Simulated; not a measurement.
Es2+, configuration [Rn] 5f(up 7, down 4).

All-electron calculation, non-relativistic Kohn-Sham, SCAN, spin-polarised, spherical densities, point nucleus; meta-GGA in the generalised Kohn-Sham scheme; relativity is left out, which matters for an element this heavy. Program: a radial shooting solver on a logarithmic mesh with Libxc functionals.

Energy parts (eV):
| part | energy |
|---|---|
| total | -831331.10 |
| kinetic | 831176.16 |
| electron-nucleus | -1971604.33 |
| Hartree | 322513.26 |
| exchange-correlation | -13416.20 |

Orbitals (lengths in bohr, moments of r in powers of bohr):
orbital  occ.  eigenvalue (eV)   <1/r>      <r^2>
1s down     1        -117103.1   98.43  0.0003113
1s up       1        -117103.0   98.43  0.0003113
2s up       1        -20647.04   23.44   0.004750
2s down     1        -20646.96   23.44   0.004750
2p up       3        -20022.35   23.47   0.003482
2p down     3        -20022.30   23.47   0.003482
3s up       1        -5348.316   9.297    0.02828
3s down     1        -5347.950   9.297    0.02828
3p up       3        -5035.309   9.252    0.02573
3p down     3        -5034.930   9.253    0.02573
3d up       5        -4451.590   9.206    0.01936
3d down     5        -4451.208   9.206    0.01936
4s up       1        -1414.330   4.280     0.1235
4s down     1        -1414.152   4.280     0.1235
4p up       3        -1265.142   4.201     0.1232
4p down     3        -1264.922   4.201     0.1231
4d up       5        -987.3553   4.057     0.1202
4d down     5        -987.0442   4.057     0.1202
4f up       7        -602.3435   3.845     0.1083
4f down     7        -601.8263   3.845     0.1082
5s up       1        -319.7685   2.021     0.5042
5s down     1        -317.4829   2.023     0.5042
5p up       3        -259.1292   1.933     0.5436
5p down     3        -256.7940   1.934     0.5440
5d up       5        -151.9778   1.737     0.6568
5d down     5        -149.6030   1.737     0.6590
6s up       1         -52.1073  0.8347      2.637
6s down     1         -51.9057  0.8295      2.672
6p up       3         -35.9181  0.7337      3.375
6p down     3         -35.6038  0.7308      3.406
5f up       7         -27.0005   1.267      1.313
5f down     4         -24.8096   1.257      1.356

The highest occupied level is 5f down at -24.810 eV. Spin moment in Bohr magnetons: 3.

Run time: the run behind this took 0.24 s of wall time on one thread (processor not recorded).
